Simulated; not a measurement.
The numbers below are computed, except where a source is named.
All-electron atom: Co+ in [Ar] 3d8 (the NIST ground configuration).

Level of theory: scalar-relativistic Kohn-Sham, exchange-only LDA, spin-polarised, spherical densities, point nucleus; open shells are filled with parallel spins first (a radial shooting solver on a logarithmic mesh with Libxc functionals).

Energy parts (eV):
| part | energy |
|---|---|
| total | -37777.029 |
| kinetic | 38291.692 |
| electron-nucleus | -90578.433 |
| Hartree | 15996.898 |
| exchange | -1487.186 |

Orbitals (lengths in bohr, moments of r in powers of bohr; <r^-3> diverges for s and p1/2; r(90%) holds 90 % of the orbital's charge):
| orbital | occ. | eigenvalue (eV) | r(90%) | <r^-3> | <1/r> |
|---|---|---|---|---|---|
| 1s up | 1 | -7577.704 | 0.101 | - | 26.99 |
| 1s down | 1 | -7577.698 | 0.101 | - | 26.99 |
| 2s up | 1 | -898.4179 | 0.397 | - | 5.799 |
| 2s down | 1 | -897.3259 | 0.397 | - | 5.803 |
| 2p up | 3 | -770.6853 | 0.369 | 548.0 | 5.699 |
| 2p down | 3 | -769.8468 | 0.369 | 548.8 | 5.703 |
| 3s up | 1 | -104.7878 | 1.17 | - | 1.824 |
| 3s down | 1 | -102.5021 | 1.17 | - | 1.821 |
| 3p up | 3 | -68.5743 | 1.28 | 68.64 | 1.678 |
| 3p down | 3 | -66.3374 | 1.28 | 68.17 | 1.673 |
| 3d up | 5 | -12.1242 | 2.03 | 5.502 | 1.239 |
| 3d down | 3 | -10.1572 | 2.16 | 5.263 | 1.206 |
| 4s up | 0 | -10.7745 | 4.12 | - | 0.4747 |
| 4s down | 0 | -10.1038 | 4.27 | - | 0.4586 |
| 4p up | 0 | -5.9058 | 5.53 | 2.931 | 0.3562 |
| 4p down | 0 | -5.5458 | 5.80 | 2.533 | 0.3386 |

The highest occupied level is 3d down at -10.157 eV. The configuration is held as typed, so some empty levels lie below it. For comparison, the ionisation energy in NIST's Atomic Spectra Database is 17.084 eV (measured). In exact Kohn-Sham theory the highest level is minus the ionisation energy, but local and semilocal functionals leave it too shallow, through self-interaction and a potential that decays too fast; potentials with the right tail come closer. Spin moment in Bohr magnetons: 2. The density falls to 0.001 e/bohr^3 at r = 3.47 bohr.

Run time: the run behind this took 0.13 s of wall time on one thread (processor not recorded).
